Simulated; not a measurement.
`[F][AlH][CH2][SiH3]` and `[SiH3][CH2][AlH][Br]` differ in one element.

PBE0-D4/def2-TZVP geometries, multiplicity 1. Each molecule was computed in one conformer, which needn't be the lowest.

Scalar relativity is left out up to krypton.

```tsv
property	`[F][AlH][CH2][SiH3]`
HOMO energy (ωB97M-V/def2-TZVPP) / eV	-10.47
HOMO–LUMO gap (B3LYP/def2-TZVPP) / eV	6.81
LUMO energy (PBE/def2-TZVPP) / eV	-1.82
HOMO–LUMO gap (PBE/def2-TZVPP) / eV	5.21
LUMO energy (PBE0/def2-TZVPP) / eV	-1.05
size of the dipole moment (B3LYP/def2-TZVPP) / D	1.79
```

**Question.** Give the same properties after the change, and the shifts. (An estimate is asked.)

**Answer.** The program gave:
```tsv
property	`[SiH3][CH2][AlH][Br]`	shift
HOMO energy (ωB97M-V/def2-TZVPP) / eV	-10.23	0.24
HOMO–LUMO gap (B3LYP/def2-TZVPP) / eV	6.22	-0.59
LUMO energy (PBE/def2-TZVPP) / eV	-2.18	-0.36
HOMO–LUMO gap (PBE/def2-TZVPP) / eV	4.66	-0.55
LUMO energy (PBE0/def2-TZVPP) / eV	-1.43	-0.38
size of the dipole moment (B3LYP/def2-TZVPP) / D	1.83	0.04
```

With PBE0 the HOMO rises by 0.22 eV and the LUMO falls by 0.38 eV, so the gap narrows by about 0.60 eV. PBE moves the HOMO by 0.19 eV and ωB97M-V by 0.24 eV. Dipoles are sizes alone; their direction can turn.

B3LYP here is the variant with VWN-RPA as its local correlation; programs differ in this.

Spin–orbit coupling is left out; it splits and shifts lone-pair levels of the heavy atoms by tenths of an eV.

Positive LUMOs are unbound, so they and the gaps depend on the basis.

Wall-clock times of runs on species here (10 atoms): PBE0-D4/def2-TZVPP single point (2 runs), 3.6 to 3.9 s each on 2 to 4 threads; B97M-V/def2-TZVPP single point, 13 s on 2 threads; wB97M-V/def2-TZVPP single point (2 runs), 14 to 17 s each on 2 to 4 threads; PBE0-D4/def2-TZVP relaxation (2 runs), 44 to 63 s each on 2 to 4 threads; PBE0-D4/def2-TZVP vibrational analysis, 2.7 min on 2 threads. The processor was Arm Neoverse V1. The hosts were shared with other jobs. The program was a development build.
